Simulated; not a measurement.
Polarisabilities and homonuclear dispersion coefficients (atomic units). Calculated with a radial shooting solver on a logarithmic mesh with Libxc functionals: scalar-relativistic Kohn-Sham, LDA (Slater exchange, Perdew-Wang correlation), spin-unpolarised, spherical densities, finite nucleus; Fermi nuclear charge, rms radius of each element as measured or else 0.836 A^(1/3) + 0.57 fm. Response by self-consistent Sternheimer equations with the Hartree and adiabatic LDA kernel, the relativistic mass of each level held fixed and spin-orbit coupling left out. "Uncoupled" leaves out the induced potential. Quadrupole and octupole values are given only where no p, d or f shell is open.

| species | configuration | alpha1 (bohr^3) | alpha1, uncoupled | alpha2 (bohr^5) | alpha3 (bohr^7) | C6 | C8 | recommended alpha1 |
|---|---|---|---|---|---|---|---|---|
| Be | [He] 2s2 | 43.78 | 80.52 | 369.7 | 5891 | 263.7 | 13540 | 37.74 +/- 0.03 |
| B+ | [He] 2s2 | 10.77 | 20.26 | 29.89 | 184.9 | 29.14 | 549.0 | - |
| C2+ | [He] 2s2 | 4.249 | 8.006 | 5.470 | 18.23 | 6.503 | 61.51 | - |
| N3+ | [He] 2s2 | 2.102 | 3.953 | 1.490 | 3.115 | 2.058 | 11.39 | - |
| O4+ | [He] 2s2 | 1.191 | 2.233 | 0.5162 | 0.7416 | 0.8060 | 2.867 | - |
| F5+ | [He] 2s2 | 0.7386 | 1.381 | 0.2107 | 0.2209 | 0.3651 | 0.8897 | - |
| Ne6+ | [He] 2s2 | 0.4891 | 0.9115 | 0.09681 | 0.07736 | 0.1839 | 0.3217 | - |
| Mg8+ | [He] 2s2 | 0.2458 | 0.4549 | 0.02629 | 0.01337 | 0.05836 | 0.05824 | - |

Recommended values: Schwerdtfeger and Nagle, table of static dipole polarisabilities (2023 update), measured or computed.

Cost: 8 timed runs behind this took 0.15 to 0.17 s of wall time each (median 0.16 s), on one thread (processor not recorded).
